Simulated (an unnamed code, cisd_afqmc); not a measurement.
System: SiNH2I, charge 0, singlet. SiNH2I (SMILES [Si](I)N).
B3LYP-D3(BJ)/def2-TZVP minimum from the unnamed code:
```xyz
5

Si    -0.8368    -1.1053     1.0712
I      0.3573     0.7054    -0.2511
N     -0.8016    -2.3403    -0.1060
H     -0.4019    -2.2809    -1.0317
H     -1.2070    -3.2464     0.0856
```
Charge 0, spin multiplicity 1.

Total energies in def2-SVP, 18 correlated electrons, 15 frozen orbitals. UHF or UKS for unpaired electrons; spin-orbit terms are left out. Correlated methods leave the cores frozen (noble-gas shells, and filled d and f shells in the p block). Past Kr the def2 sets carry scalar-relativistic core potentials. AFQMC/CISD: phaseless, guided by CISD from CCSD amplitudes; bars are statistical, one sigma. Outlying blocks are dropped, and bars are widened where a walk drifts. Over all cases where full CI ran beside it in this data, AFQMC minus full CI had a median of +0.1 mEh and passed +0.4 mEh in a tenth of the cases. Spin-orbit terms, left out, reach several kcal/mol for Br and I, and more for heavier atoms.

```json
[
 {"method": "HF", "program": "unnamed code", "energy (Eh)": "-641.10970", "minus CCSDT(Q) (mEh)": "391.29"},
 {"method": "MP2", "program": "unnamed code", "energy (Eh)": "-641.45708", "minus CCSDT(Q) (mEh)": "43.91"},
 {"method": "CCSD", "program": "unnamed code", "energy (Eh)": "-641.48775", "minus CCSDT(Q) (mEh)": "13.24"},
 {"method": "CCSD(T)", "program": "unnamed code", "energy (Eh)": "-641.49902", "minus CCSDT(Q) (mEh)": "1.97"},
 {"method": "CCSDT(Q)", "program": "unnamed code", "energy (Eh)": "-641.50099", "minus CCSDT(Q) (mEh)": "0.00"},
 {"method": "AFQMC/CISD", "program": "cisd_afqmc", "energy (Eh)": "-641.5011 ± 0.0004", "minus CCSDT(Q) (mEh)": "-0.1 ± 0.4"}
]
```

Rough core times of the unnamed code's runs on a shared machine: CCSD(T) under 20 s, CCSDT(Q) 70 s.
